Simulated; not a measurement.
The numbers below are computed, except where a source is named.
Fm I, 100 electrons, occupied as [Rn] 5f12 7s1 7f1 (not the ground configuration).

Level of theory: scalar-relativistic Kohn-Sham, PBEsol, spin-unpolarised, spherical densities, point nucleus (a radial shooting solver on a logarithmic mesh with Libxc functionals).

Energy parts (eV):
total: -944925.12
kinetic: 1161219.66
electron-nucleus: -2438212.14
Hartree: 346838.43
exchange-correlation: -14771.06

Orbitals (lengths in bohr, moments of r in powers of bohr):
orbital  occ.  eigenvalue (eV)    <1/r>
1s          2        -142954.6    145.0
2s          2        -27626.08    34.16
2p          6        -22146.33    26.91
3s          2        -7157.910    12.45
3p          6        -5667.713    10.45
3d         10        -4551.370    9.592
4s          2        -1911.645    5.454
4p          6        -1427.397    4.665
4d         10        -1002.201    4.207
4f         14        -572.0434    3.869
5s          2        -442.9073    2.525
5p          6        -287.6457    2.137
5d         10        -142.0766    1.794
6s          2         -65.8638    1.063
6p          6         -30.6508   0.8049
5f         12         -10.6539    1.210
7s          1          -8.3847   0.3580
7f          1          -0.3606  0.04393

The highest occupied level is 7f at -0.361 eV. The density falls to 0.001 e/bohr^3 at r = 4.34 bohr. Summed over all electrons, <r^2> = 1026 bohr^2, which gives a Langevin (diamagnetic) susceptibility term of -812 x 10^-6 cm^3/mol.

Timing: the run behind this took 0.29 s of wall time on one thread (processor not recorded).
